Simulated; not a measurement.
Question: Am29+, configuration [Kr] 4d10 4f14 5s2 5p4. All-electron calculation, Dirac Kohn-Sham, LB94 model potential, spin-unpolarised, spherical densities, finite nucleus; open shells fill j = l - 1/2 first; Fermi nuclear charge, rms radius 5.9048 fm. Program: a radial shooting solver on a logarithmic mesh with Libxc functionals.

Spin-orbit splittings of the eigenvalues, e(l+1/2) - e(l-1/2), with zeta = 2 splitting/(2l+1) and mean radii in bohr:

| shell | occ. | splitting (eV) | zeta (eV) | <r> j=l-1/2 | <r> j=l+1/2 |
|---|---|---|---|---|---|
| 2p | 6 | 4528 | 3019 | 0.04321 | 0.05386 |
| 3p | 6 | ? | ? | 0.1310 | 0.1500 |
| 3d | 10 | 210.6 | 84.25 | 0.1290 | 0.1346 |
| 4p | 6 | 282.1 | 188.1 | 0.2993 | 0.3356 |
| 4d | 10 | 52.07 | 20.83 | 0.3296 | 0.3401 |
| 4f | 14 | 14.38 | 4.109 | 0.3221 | 0.3270 |
| 5p | 4 | 87.40 | 58.27 | 0.5982 | 0.6539 |

Estimate the 3p splitting.

Answer: 1054 eV (zeta = 702.6 eV).

The run behind this took 0.1 s (wall time) on one thread (processor not recorded).
